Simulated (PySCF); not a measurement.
Input of a run (PBE0-D3(BJ)/def2-SVP geometry optimisation, gas phase, def2 core potentials past Kr (PySCF 2.14.0)), started from GFN2-xTB:
```
{"job": {"xc": "PBE0", "basis": "def2-SVP", "d3": "d3bj", "grid": 1, "maxiter": 40, "shake": 0.03, "kind": "geom"}, "charge": 0, "multiplicity": 1}
Pt     0.249970    -0.013960    -0.514680
C      1.410940     0.240330     1.237220
C      0.820520    -1.084500     1.343530
C     -0.399130    -0.943880     1.501650
C     -0.830930     0.428300     1.489790
C      0.359030     1.201990     1.456610
H      2.511930     0.479880     1.298990
H      1.507710    -1.967430     1.428070
H     -1.202960    -1.728720     1.780030
H     -1.802930     0.836740     1.805250
H      0.454490     2.240880     1.642380
C      1.629720     0.090600    -1.853230
N      2.378360     0.131970    -2.670510
P     -1.436600     0.023310    -2.087330
H     -2.373730    -1.005430    -2.118290
H     -1.042970    -0.041580    -3.421270
H     -2.261970     1.110910    -2.257960
```

Output (energies in Eh, forces in Eh/bohr):
```
step   0  E = -748.06539815  max force = 0.253785
step   1  E = -748.11818430  max force = 0.044142
step   2  E = -748.12388240  max force = 0.011944
step   3  E = -748.12630322  max force = 0.011036
step   4  E = -748.12682466  max force = 0.008997
step   5  E = -748.12701480  max force = 0.003537
step   6  E = -748.12705607  max force = 0.002194
step   7  E = -748.12708622  max force = 0.002121
step   8  E = -748.12712249  max force = 0.002214
step   9  E = -748.12716164  max force = 0.001870
step  10  E = -748.12719747  max force = 0.001503
step  11  E = -748.12722714  max force = 0.000858
step  12  E = -748.12725011  max force = 0.001390
step  13  E = -748.12726934  max force = 0.001200
step  14  E = -748.12728846  max force = 0.000796
step  15  E = -748.12730746  max force = 0.000512
step  16  E = -748.12732387  max force = 0.000785
step  17  E = -748.12733571  max force = 0.000694
step  18  E = -748.12734589  max force = 0.000495
step  19  E = -748.12735907  max force = 0.000484
step  20  E = -748.12737929  max force = 0.001057
step  21  E = -748.12740321  max force = 0.001361
step  22  E = -748.12742227  max force = 0.001043
step  23  E = -748.12743428  max force = 0.000698
step  24  E = -748.12744123  max force = 0.000329
optimisation converged
```

Task: Summarise the run.

Result: The energy falls by 1.688 eV over 25 energy and gradient evaluations, the largest force component goes from 0.2538 to 3.3e-04 Eh/bohr, and the atoms move by 0.179 Å rms after alignment. The bond that changes most is Pt1–C3 (ends: platinum bonded to 6 C and P; carbon bonded to 2 C, Pt and H), which lengthens by 0.193 Å. Bonds longer at the end by more than 0.005 Å: 12 of 21; shorter: 7. Among the angles that change most is Pt1–C5–H10, from 136.9° to 123.3°. Among the dihedrals that turn most is C12–Pt1–C4–H9, from -110° to -89°. The energy never rose by more than 1e-6 Eh on the way. The first step brought 85 % of the lowering.

Task: What are the final bond lengths?

Result: Pt1–C2 2.261 Å, Pt1–C3 2.412 Å, Pt1–C4 2.452 Å, Pt1–C5 2.307 Å, Pt1–C6 2.327 Å, Pt1–C12 1.950 Å, Pt1–P14 2.221 Å, C2–C3 1.455 Å, C2–C6 1.420 Å, C2–H7 1.089 Å, C3–C4 1.392 Å, C3–H8 1.089 Å, C4–C5 1.449 Å, C4–H9 1.089 Å, C5–C6 1.423 Å, C5–H10 1.090 Å, C6–H11 1.088 Å, C12–N13 1.165 Å, P14–H15 1.420 Å, P14–H16 1.414 Å, P14–H17 1.420 Å. Numbering counts from 1 in the input's order; the species is `N#[C][Pt+]1234(<-[PH3])<-[cH]5[cH]->1[cH]->2[cH-]->3[cH]->45` (PtCp(CN)(PH3)).

The run used 188 basis functions and 181 SCF cycles in all.

PBE0-D3(BJ)/def2-SVP frequencies: not computed here.

Cost: the PBE0-D3(BJ)/def2-SVP geometry optimisation behind this (17 atoms in its input) took 27 min of wall time on one thread of Intel Xeon at 2.5 GHz, with a peak memory of 0.87 GiB. The host was shared with other jobs.
